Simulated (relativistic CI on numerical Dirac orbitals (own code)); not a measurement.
## Energy levels of Lr22+

Method of calculation: Dirac-Coulomb-Breit CI, KLI orbitals optimised for each configuration, model QED (radiative potential, 1s self-energy scaled to tabulated hydrogen-like ionisation energies), unscaled Slater integrals (own radial code, finite nucleus).

Configurations in the expansion (outside the closed core [Xe] 4f14): 5d10.5f.6s2, 5d10.5f2.6s, 5d10.5f.6s.6p, 5d10.6s2.6p, 5d10.5f.6s.6d, 5d10.6s.6p2, 5d10.6s2.5g, 5d9.5f2.6s2, 5d10.5f2.6d, 5d10.6s2.6d, 5d10.5f.6s.6f, 5d10.5f3, 5d9.5f4. Double excitations out of closed p, d and f shells are left out; levels of such configurations are missing from the list, as are those of other unlisted configurations, and high levels can miss mixing partners.

The lowest level is 5d10.5f.6s2 2F°_5/2, with 100 % of that term; Hund's rules for 5d10.5f.6s2 give 2F° with J = 5/2, in agreement.

```
No.  Configuration  Term     J  E (cm⁻¹)    %  Next component (%)  Lifetime (s)
  1    5d10.5f.6s2   2F°   5/2       0.0  100                                  
  2    5d10.5f.6s2   2F°   7/2   34208.7  100                          2.17e-03
  3    5d10.5f2.6s    4H   7/2   70145.8   87               12 2G      1.37e-04
  4    5d10.5f2.6s    4H   9/2   77950.8   60               22 2H      7.11e-05
  5    5d10.5f2.6s    4F   3/2   83732.9   82               16 2D      3.40e-06
  6    5d10.5f2.6s    4F   5/2   89889.5   62               19 2D      3.91e-06
  7    5d10.5f2.6s    4H  11/2  104093.4   91                9 2H      1.80e-03
  8    5d10.5f2.6s    4H   9/2  108240.6   34               27 2G      5.49e-06
  9    5d10.5f2.6s    4F   7/2  109536.9   85               11 2G      1.11e-05
 10    5d10.5f2.6s    2H   9/2  117308.9   60               27 4F      7.90e-06
 11    5d10.5f2.6s    2F   5/2  120213.0   46               35 4F      1.70e-06
 12    5d10.5f2.6s    2G   7/2  120955.0   52               32 2F      2.92e-06
 13    5d10.5f2.6s    4P   1/2  123659.6   80               14 2S      1.95e-01
 14    5d10.5f2.6s    4H  13/2  123778.8   82               18 2I      5.44e-03
 15    5d10.5f2.6s    4P   5/2  135691.9   49               32 2F      1.12e-05
 16    5d10.5f2.6s    4P   3/2  135935.0   61               26 2D      2.34e-06
 17    5d10.5f2.6s    2H  11/2  137384.7   50               48 2I      8.00e-03
 18    5d10.5f2.6s    4P   3/2  145171.9   35               31 2D      1.28e-06
 19    5d10.5f2.6s    2G   9/2  146968.6   48               46 4F      2.22e-06
 20    5d10.5f2.6s    2I  13/2  154478.2   82               18 4H      1.45e-03
 21    5d10.5f2.6s    2P   1/2  156838.4   85               11 4P      2.95e-03
 22    5d10.5f2.6s    2F   7/2  158270.6   67               25 2G      4.68e-06
 23    5d10.5f2.6s    2I  11/2  160293.6   52               42 2H      9.85e-04
 24       5d10.5f3   4I°   9/2  168376.3   72              24 2H°      3.08e-04
 25    5d10.5f2.6s    2D   5/2  170342.3   49               42 4P      9.46e-07
 26    5d10.5f2.6s    2P   3/2  181664.2   68               26 2D      3.52e-07
 27       5d10.5f3   4F°   3/2  192688.3   46              36 2D°      3.66e-05
 28    5d10.6s2.6p   2P°   1/2  192890.8  100                          2.09e-06
 29       5d10.5f3   4I°  11/2  195482.4   91               8 2H°      2.80e-04
 30       5d10.5f3   4G°   5/2  206232.8   48              21 2F°      3.07e-05
 31       5d10.5f3   2G°   9/2  210185.3   35              25 2H°      4.09e-05
 32       5d10.5f3   4I°  13/2  213183.8   69              27 2K°      1.61e-04
 33    5d10.5f2.6s    2S   1/2  217655.6   82                9 4P      3.33e-05
 34       5d10.5f3   4F°   5/2  217727.2   60              26 4G°      3.69e-05
 35       5d10.5f3   4S°   3/2  218119.2   46              27 2P°      2.27e-05
 36       5d10.5f3   2G°   7/2  219237.3   51              32 4F°      3.13e-05
 37       5d10.5f3   4I°  15/2  225630.8   41              41 2K°      1.32e-04
 38       5d10.5f3   4G°   7/2  227918.3   66              25 4F°      3.32e-05
 39       5d10.5f3   2H°  11/2  237188.7   45              28 2I°      1.42e-05
 40       5d10.5f3   4D°   1/2  237451.6   53              47 2P°      1.83e-05
 41       5d10.5f3   2K°  13/2  237957.4   64              31 4I°      9.66e-05
 42       5d10.5f3   4D°   3/2  237972.6   41              31 2D°      3.11e-05
 43       5d10.5f3   4F°   9/2  239196.8   44              23 2H°      3.08e-05
 44       5d10.5f3   4D°   5/2  239236.4   41              37 2D°      2.31e-05
 45       5d10.5f3   4G°   9/2  248132.3   52              33 2H°      4.08e-05
```

Energies count from the lowest computed level; ° marks odd parity; lifetimes are radiative, by E1, M1, E2, M2, E3 decay to levels of this space only.

The mean weight of the leading LS term, summed over parents, in these 45 levels is 63 %, and that of the leading jj configuration (from the same eigenvectors) 87 %, so jj coupling describes them better and the LS labels are nominal.

At this charge transitions that keep the count of f electrons are usually good to a few per cent. Terms inside the open d or f shell come out 10 to 20 % too wide with unscaled integrals. Levels that differ in their count of f electrons can be misplaced by several ten thousand cm⁻¹, since the correlation energy of f electrons is missing or only estimated; rates across such gaps can be off by orders of magnitude.

LS names give the leading component of a level, which can be under half, so a name can repeat, a term be missing and a line seem to break the LS rules.

The calculation behind this took 1.3 s of wall time on one thread of Intel Xeon 6975P-C (Granite Rapids). The host was shared with other jobs, which can slow a run.
